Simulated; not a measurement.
Ionisation ladder of bohrium, from Bh to Bh15+. Each ion is in the ground configuration listed by NIST, and IE = E(next ion) - E(this ion). All-electron calculation, Dirac Kohn-Sham, PBE, spin-unpolarised, spherical densities, point nucleus; open shells are shared between the two j in proportion to 2j + 1. Program: a radial shooting solver on a logarithmic mesh with Libxc functionals.

species      configuration  E (hartree)  IE, Delta-SCF (eV)  -e(HOMO) (eV)   HOMO  IE, NIST (eV)       kind  error (eV)
Bh       [Rn] 5f14 6d5 7s2  -41885.2921               8.606          3.821  6d5/2            7.7  semi-emp.      +0.906
Bh+      [Rn] 5f14 6d4 7s2  -41884.9759              18.915         12.253  6d5/2           17.5  semi-emp.      +1.415
Bh2+     [Rn] 5f14 6d4 7s1  -41884.2808              27.010         20.781  6d5/2           26.7  semi-emp.      +0.310
Bh3+         [Rn] 5f14 6d4  -41883.2882              36.392         29.946  6d5/2           37.3  semi-emp.      -0.908
Bh4+         [Rn] 5f14 6d3  -41881.9508              48.095         41.167  6d5/2           49.0  semi-emp.      -0.905
Bh5+         [Rn] 5f14 6d2  -41880.1833              60.493         53.137  6d5/2           62.1  semi-emp.      -1.607
Bh6+         [Rn] 5f14 6d1  -41877.9602              73.492         65.751  6d5/2           74.9  semi-emp.      -1.408
Bh7+             [Rn] 5f14  -41875.2595              133.18         119.95  5f7/2            134     theory        -0.8
Bh8+             [Rn] 5f13  -41870.3652              156.67         139.03  6p3/2            148     theory        +8.7
Bh9+             [Rn] 5f12  -41864.6076              181.03         158.27  6p3/2            178     theory        +3.0
Bh10+            [Rn] 5f11  -41857.9550              206.19         178.11  6p3/2            198     theory        +8.2
Bh11+            [Rn] 5f10  -41850.3775              232.13         198.51  6p3/2            228     theory        +4.1
Bh12+             [Rn] 5f9  -41841.8469              258.80         219.46  6p3/2            255     theory        +3.8
Bh13+             [Rn] 5f8  -41832.3363              286.17         240.92  6p3/2            281     theory        +5.2
Bh14+             [Rn] 5f7  -41821.8196              314.22         262.89  6p3/2            318     theory        -3.8
Bh15+             [Rn] 5f6  -41810.2721              342.93         285.34  6p3/2            337     theory        +5.9

Reference values: NIST Atomic Spectra Database (exp. = measured, semi-emp. = semi-empirical, theory = theoretical value adopted there). The ionisation energy per charge of the ion left behind rises most, in proportion, at Bh7+ ([Rn] 5f14), from 10.499 to 16.647 eV. Against the entries that are not theoretical the mean signed error is +1.8 % and the largest +11.8 %. Spin polarisation and multiplet splitting are left out, so open shells lie too high by an amount that depends on their filling. Sharing an open shell by 2j + 1 raises it above the true ground level by a part of the spin-orbit splitting, which enters the differences from NIST.

Beside tabulated values, note that spin-unpolarised runs miss the spin-polarisation part of the exchange energy of open shells.

Run times: 17 timed runs behind this took 0.22 to 0.27 s of wall time each (median 0.24 s), on one thread (processor not recorded).
